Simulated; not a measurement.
Reactions of C5H14N2 (`CN(C)CCCN`).

Calculated with an electronic-structure code (gas phase, PBE0-D4/def2-TZVP geometries, no zero-point term in ΔE). CBS: MP2 limit from def2 TZ/QZ plus the TZ coupled-cluster correction, frozen cores. This one scheme is used for every species. Functionals use def2-TZVPP. Each species was taken in one conformer, which may not be the lowest.

| reaction | CCSD(T)/CBS(def2) (eV) |
| --- | --- |
| `CN(C)CCCN` + `CBN` → `NBCCN` + `CCN(C)C` | 0.10 |
| `CN(C)CCCN` + `O[SiH](O)F` → `NCO[SiH](O)F` + `CCN(C)C` | 0.30 |
| `CN(C)CCCN` + `BN` → `NBCCN` + `CN(C)C` | -0.31 |
| `CN(C)CCCN` + NH₃ → `NCCN` + `CN(C)C` | ? |

Question: Fill in the missing values. (An estimate is asked.)

Answer: Computed: `CN(C)CCCN` + NH₃ → `NCCN` + `CN(C)C`: +0.44 eV.

Largest T1 diagnostic: 0.012, for `BN`.

Wall times of runs on species here: PBE0-D4/def2-TZVP vibrational analysis (7 runs), 7.5 s to 3.3 min each. They ran on 2 to 4 threads of various AMD EPYC, Arm Neoverse and Intel Xeon processors (where recorded), plus one NVIDIA H100 GPU for one of the runs. Some shared hosts and GPUs; development build.
